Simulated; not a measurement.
Question: All-electron calculation, Dirac Kohn-Sham, BLYP, spin-unpolarised, spherical densities, finite nucleus; open shells are shared between the two j in proportion to 2j + 1; Fermi nuclear charge, rms radius of each element as measured or else 0.836 A^(1/3) + 0.57 fm. Program: a radial shooting solver on a logarithmic mesh with Libxc functionals. Each species is in its NIST ground configuration. Rank Rf, Hf, Zr, Ti by mean radius of the outermost orbital (bohr), largest first.

Answer: Zr 3.73, Ti 3.51, Hf 3.45, Rf 3.29.

Timing: 8 timed runs behind this took 0.09 to 0.21 s of wall time each (median 0.15 s), on one thread (processor not recorded).
